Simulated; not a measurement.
The numbers below are computed, except where a source is named.
Fm4+, 96 electrons, occupied as [Rn] 5f10 (the NIST ground configuration).

Code: a radial shooting solver on a logarithmic mesh with Libxc functionals. Model: scalar-relativistic Kohn-Sham, MS2 meta-GGA, spin-polarised, spherical densities, finite nucleus; open shells are filled with parallel spins first (spin-orbit coupling, left out, can overturn this in heavy ions); meta-GGA in the generalised Kohn-Sham scheme; Fermi nuclear charge, rms radius 5.89 fm (estimated from 0.836 A^(1/3) + 0.57 fm).

Energy parts (hartree):
part                       energy
total                 -34689.0507
kinetic                42388.7282
electron-nucleus      -89120.5981
Hartree                12589.3449
exchange-correlation    -546.5257

Orbitals (lengths in bohr, moments of r in powers of bohr):
| orbital | occ. | eigenvalue (hartree) | <r^4> |
|---|---|---|---|
| 1s down | 1 | -5243.651 | 1.239e-07 |
| 1s up | 1 | -5243.651 | 1.239e-07 |
| 2s up | 1 | -1015.252 | 0.00001621 |
| 2s down | 1 | -1015.251 | 0.00001621 |
| 2p up | 3 | -816.1205 | 0.00001625 |
| 2p down | 3 | -816.1194 | 0.00001625 |
| 3s up | 1 | -264.5236 | 0.0005696 |
| 3s down | 1 | -264.5072 | 0.0005695 |
| 3p up | 3 | -210.2159 | 0.0007306 |
| 3p down | 3 | -210.1956 | 0.0007305 |
| 3d up | 5 | -169.0250 | 0.0005726 |
| 3d down | 5 | -169.0070 | 0.0005725 |
| 4s up | 1 | -71.99492 | 0.01102 |
| 4s down | 1 | -71.98376 | 0.01102 |
| 4p up | 3 | -54.29703 | 0.01604 |
| 4p down | 3 | -54.28748 | 0.01603 |
| 4d up | 5 | -38.55952 | 0.01974 |
| 4d down | 5 | -38.54583 | 0.01971 |
| 4f up | 7 | -22.68411 | 0.02009 |
| 4f down | 7 | -22.66014 | 0.02004 |
| 5s up | 1 | -17.90127 | 0.1800 |
| 5s down | 1 | -17.82880 | 0.1791 |
| 5p up | 3 | -12.25977 | 0.3038 |
| 5p down | 3 | -12.17023 | 0.3025 |
| 5d up | 5 | -6.87145 | 0.5744 |
| 5d down | 5 | -6.77032 | 0.5750 |
| 6s up | 1 | -3.89221 | 3.923 |
| 6s down | 1 | -3.81636 | 4.024 |
| 6p up | 3 | -2.50995 | 9.134 |
| 6p down | 3 | -2.45604 | 9.479 |
| 5f up | 7 | -1.93634 | 2.834 |
| 5f down | 3 | -1.84035 | 3.049 |

The highest occupied level is 5f down at -50.078 eV. The density falls to 0.001 e/bohr^3 at r = 3.15 bohr. Summed over all electrons, <r^2> = 44.51 bohr^2, which gives a Langevin (diamagnetic) susceptibility term of -35.3 x 10^-6 cm^3/mol. For comparison, the ionisation energy in NIST's Atomic Spectra Database is 55 eV (theoretical). In exact Kohn-Sham theory the highest level is minus the ionisation energy, but local and semilocal functionals leave it too shallow, through self-interaction and a potential that decays too fast; potentials with the right tail come closer. The electron density at the nucleus is 1.367e+07 e/bohr^3 (large components only).

The calculation behind this needed 0.29 s on one thread (processor not recorded).
